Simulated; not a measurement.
Reactions of C₃H₇NSi (`C=C[SiH2]C=N`).

Isolated molecules relaxed with PBE0-D4/def2-TZVP; ΔE leaves out vibrations. CCSD(T)/CBS is the MP2 limit (def2-TZVPP, def2-QZVPP) plus CCSD(T) − MP2 in def2-TZVPP, frozen cores. This one scheme is used for every species. DFT in def2-TZVPP. def2 core potentials past Kr. For Br, Ga, In outer-core shells are correlated without core-valence functions, which leaves a few kJ/mol of doubt a bond. Scalar relativity is left out up to krypton. One conformer a species, not always the lowest. Close contacts that the SMILES don't draw, and that count in the energies: Br···Al 2.84 Å in `[NH2][AlH][CH2]Br`.

| reaction | CCSD(T)/CBS(def2) (kcal/mol) |
| --- | --- |
| `C=C[SiH2]C=N` + `[F][Al]([SH])[O][SiH3]` → `C=C[SiH2]O[SiH3]` + `N=[CH][Al]([F])[SH]` | 8.9 |
| `C=C[SiH2]C=N` + `[AlH2][SH]` → `C=C[SiH2][S][AlH2]` + `C=N` | ? |
| `C=C[SiH2]C=N` + `C=C(N)O` → `C=C[SiH2]N` + `C=C(O)C=N` | -28.0 |
| `C=C[SiH2]C=N` + `O[CH2][GaH2]` → `N=C[SiH2]O` + `C=C[CH2][GaH2]` | -47.9 |
| `C=C[SiH2]C=N` + `[NH2][AlH][CH2]Br` → `N=C[SiH2]CBr` + `C=[CH][AlH][NH2]` | ? |
| `C=C[SiH2]C=N` + `[OH][InH2]` → `C=C[O][InH2]` + `N=C[SiH3]` | ? |
| `C=C[SiH2]C=N` + Br₂ → `C=C[SiH2]Br` + `N=CBr` | -39.5 |
| `C=C[SiH2]C=N` + `S[SiH](Cl)Cl` → `C=C[SiH2]S[SiH](Cl)Cl` + `C=N` | -20.6 |
| `C=C[SiH2]C=N` + `N[SiH3]` → `N=C[SiH2][SiH2]N` + `C=C` | -1.7 |
| `C=C[SiH2]C=N` + CH₃OH → `COC=N` + `C=C[SiH3]` | -5.1 |

**Question.** Fill in the missing values. (An estimate is asked.)

**Answer.** The calculation gave: `C=C[SiH2]C=N` + `[AlH2][SH]` → `C=C[SiH2][S][AlH2]` + `C=N`: -19.1 kcal/mol; `C=C[SiH2]C=N` + `[NH2][AlH][CH2]Br` → `N=C[SiH2]CBr` + `C=[CH][AlH][NH2]`: +1.0 kcal/mol; `C=C[SiH2]C=N` + `[OH][InH2]` → `C=C[O][InH2]` + `N=C[SiH3]`: +12.9 kcal/mol.

Largest T1 diagnostic: 0.017, for `[OH][InH2]`.

Wall-clock times of runs on species here (2 to 13 atoms): PBE0-D4/def2-TZVPP single point (30 runs), 0.5 to 6.5 s each on 2 to 4 threads, plus one NVIDIA H100 GPU for one of the runs; PBE0-D4/def2-TZVP vibrational analysis (25 runs), 4.8 s to 5.3 min each on 2 to 4 threads, plus one NVIDIA H100 GPU for one of the runs. They ran on various AMD EPYC, Arm Neoverse and Intel Xeon processors (where recorded). Some hosts and some GPUs were shared, so the times are rough. The program was a development build.
